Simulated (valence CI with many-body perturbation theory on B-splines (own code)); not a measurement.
## Ts¹²⁺: magnetic and hyperfine properties of the levels

Computed by relativistic CI+MBPT: five valence electrons over a frozen Dirac-Fock core [Rn] 5f14, a basis of 7 s, 7 p, 8 d, 6 f, 4 g, 1 h functions for each j, with the one-electron correlation potential Σ1 (screened to all orders), the two-electron term Σ2, the three-electron term Σ3, Breit, model QED; selected single and double excitations, second order for the rest, scaled by the run's own slope (own B-spline code, finite nucleus).

No measured levels were compared; by estimate terms of the open shell hold to 2 to 4 % of their energy, and close levels can change places. Among the levels kept, up to 1200 cm⁻¹ of a level comes from second order outside the variational space, and about a tenth of that is noise between levels of different J, which matters for small intervals. Excitations out of the core, of the other parity, are not computed and may begin above about 47.8 eV (a cautious bound); beyond it only levels of the ground parity were kept, without lifetimes. The start configuration was taken from a lighter ion of the sequence.

A/g_I is the dipole constant over the nuclear g factor μ/I (μ in nuclear magnetons, uniformly magnetised nucleus), B/Q the quadrupole constant per barn. Both hold the static response of the core; the bare values leave it out. Large factors of s and p1/2 electrons are usually good to 5 to 10 %; those of open d and f shells near neutrality can be off by tens of per cent, and small factors of p3/2, d and f electrons come from cancelling terms and can be off by a factor of two or in sign, in half-filled shells by more. B is blank for J = 1/2, where it vanishes, and for nearly pure S terms. Energies count from the lowest level.

Levels are named by their leading jj configuration (3d3/2^4 stands for four electrons in 3d with j = 3/2), which in mixed levels can hold well under half, so a name can repeat and another be missing. Letters in brackets count levels of one name in rising energy.

```
                       Level  E (cm⁻¹)      g  A/g_I (MHz)  A/g_I bare  B/Q (MHz/b)  B/Q bare
       (6d3/2^4 6d5/2) J=5/2       0.0  1.326        -3160        2400         5890      4140
 (6d3/2^3 6d5/2^2) J=5/2 [a]     48219  1.345        -2890        1010         2130      1320
 (6d3/2^3 6d5/2^2) J=7/2 [a]     62159  1.174         18.2        2850         7950      6800
 (6d3/2^3 6d5/2^2) J=3/2 [a]     63540  1.181         -507        4420         5740      4820
    (6d3/2^3 6d5/2^2) J=11/2     66156  1.115          570        4040        -1450     -2270
     (6d3/2^3 6d5/2^2) J=9/2     70136  1.144          143        3490         7330      6060
 (6d3/2^3 6d5/2^2) J=5/2 [b]     72419  1.140         -263        3310         -239      62.5
     (6d3/2^3 6d5/2^2) J=1/2     74861  1.782         1300        7500                       
 (6d3/2^3 6d5/2^2) J=7/2 [b]     78748  1.074          813        4230        -8420     -7290
 (6d3/2^3 6d5/2^2) J=3/2 [b]     95024  0.794         4840        6720        -7640     -6530
 (6d3/2^2 6d5/2^3) J=5/2 [a]    110120  1.307        -1550         808          284       120
 (6d3/2^2 6d5/2^3) J=7/2 [a]    119380  1.220         -794        2480          197       234
    (6d3/2^2 6d5/2^3) J=11/2    122470  1.094         1250        3990        -7.03     -87.2
 (6d3/2^2 6d5/2^3) J=9/2 [a]    123390  1.150          768        3740         -715      -585
 (6d3/2^2 6d5/2^3) J=1/2 [a]    125170  0.505        11100       13700                       
 (6d3/2^2 6d5/2^3) J=3/2 [a]    128930  1.169          417        3790         36.8      -143
 (6d3/2^2 6d5/2^3) J=5/2 [b]    129590  1.009         2050        4480        -1100      -781
    (6d3/2^2 6d5/2^3) J=13/2    129940  1.076         1350        4280        -97.0      -139
 (6d3/2^2 6d5/2^3) J=9/2 [b]    138320  1.113          916        3890          413       430
 (6d3/2^2 6d5/2^3) J=7/2 [b]    138680  0.997         2340        5230          212       305
 (6d3/2^2 6d5/2^3) J=5/2 [c]    140370  1.053         2410        5030          810       557
 (6d3/2^2 6d5/2^3) J=3/2 [b]    141940  0.864         3880        6100          667       591
 (6d3/2^2 6d5/2^3) J=1/2 [b]    147010  1.785        -5470         650                       
 (6d3/2^2 6d5/2^3) J=7/2 [c]    148610  1.043         1640        4740         -936      -812
 (6d3/2^2 6d5/2^3) J=9/2 [c]    158140  1.107         1260        4180         1770      1850
          (6d3/2^4 7s) J=1/2    164530  2.418       561000      528000                       
 (6d3/2^2 6d5/2^3) J=3/2 [c]    171620  1.189        -1900        1600        -1670     -1320
 (6d3/2^2 6d5/2^3) J=5/2 [d]    175460  1.229         -648        3440          856      1010
   (6d3/2 6d5/2^4) J=5/2 [a]    184150  1.197          920        2060        -1730     -1120
   (6d3/2 6d5/2^4) J=7/2 [a]    193140  1.189         6.83        3190        -8760     -7540
   (6d3/2 6d5/2^4) J=3/2 [a]    194980  0.998         4160        5070        -6210     -5350
      (6d3/2 6d5/2^4) J=11/2    197530  1.076         1550        4190         1350      2190
       (6d3/2 6d5/2^4) J=9/2    203060  1.119         1670        4300        -8460     -7150
   (6d3/2 6d5/2^4) J=5/2 [b]    207630  1.120          918        3820          962       687
   (6d3/2 6d5/2^4) J=7/2 [b]    209970  1.013         2850        4940         9740      8310
(6d3/2^3 6d5/2 7s) J=3/2 [a]    212060  1.760       170000      160000         1900      1350
       (6d3/2 6d5/2^4) J=1/2    217250  1.263         5910        2270                       
(6d3/2^3 6d5/2 7s) J=5/2 [a]    228220  1.426        86400       83600         7420      6070
    (6d3/2^3 6d5/2 7s) J=1/2    228850  1.210      -145000     -135000                       
    (6d3/2^3 6d5/2 7s) J=9/2    231660  1.221        67700       66300         -691     -1970
```

Timing: the run behind this took 23 min on one thread of Intel Xeon at 2.3 GHz. The host was shared with other jobs.
